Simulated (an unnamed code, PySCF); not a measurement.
Gas-phase reaction (SMILES): [CH3][Ge]([CH3])([CH3])[C](F)(F)F [trimethyl(trifluoromethyl)germane] + N (NH3) -> [CH3][Ge]([CH3])([CH3])[NH2] [[amino(dimethyl)germyl]methane] + FC(F)F [fluoroform]; ammonia cleaves one Ge-C bond, a model of a ligand-exchange step.

Structures are relaxed separately at B3LYP-D3(BJ)/def2-TZVP in the unnamed code, one conformer each, not searched for the lowest. Correlated levels leave the core frozen unless marked. No spin-orbit coupling. The frozen core is the preceding noble-gas configuration, with the filled d and f shells of earlier blocks. Non-relativistic. CBS marks a two-point X^-3 extrapolation of the correlation energy; Hartree-Fock from the larger set. [CCSD(T)-MP2]/basis is that difference in the basis named. Thermal terms are rigid-rotor harmonic-oscillator values from B3LYP-D3(BJ) frequencies (unnamed code or PySCF) at 298.15 K and 1 atm. 1 Eh = 627.5095 kcal/mol.

```tsv
species	E, RI-MP2/CBS(aug-cc-pVTZ,aug-cc-pVQZ)+[CCSD(T)-MP2]/aug-cc-pVTZ (unnamed code) (Eh)	E, PBE0-D4/def2-TZVPD (unnamed code + dftd4) (Eh)	H - E (Eh)
[CH3][Ge]([CH3])([CH3])[C](F)(F)F	-2532.55883	-2533.87874	0.13633
N (NH3)	-56.50756	-56.51535	0.03799
[CH3][Ge]([CH3])([CH3])[NH2]	-2251.05410	-2252.33566	0.14561
FC(F)F	-338.02586	-338.06892	0.02949
```

Question: Work out ΔE and ΔH at 298.15 K at the first level, then ΔH at the second.

Answer: 
1. ΔE = [(-2251.05410) + (-338.02586)] - [(-2532.55883) + (-56.50756)] = -0.01357 Eh = -8.5 kcal/mol at RI-MP2/CBS(aug-cc-pVTZ,aug-cc-pVQZ)+[CCSD(T)-MP2]/aug-cc-pVTZ.
2. The terms H - E add up to 0.00078 Eh, so ΔH = (-0.01357 + (0.00078))×627.5095 = -8.0 kcal/mol.
3. At PBE0-D4/def2-TZVPD the same steps give ΔE = -6.6 and ΔH = -6.1 kcal/mol, a shift of +1.9 from the first level.
4. These values are not checked against measurement here, since the tables used lack a sound gas-phase enthalpy of formation for at least one species.
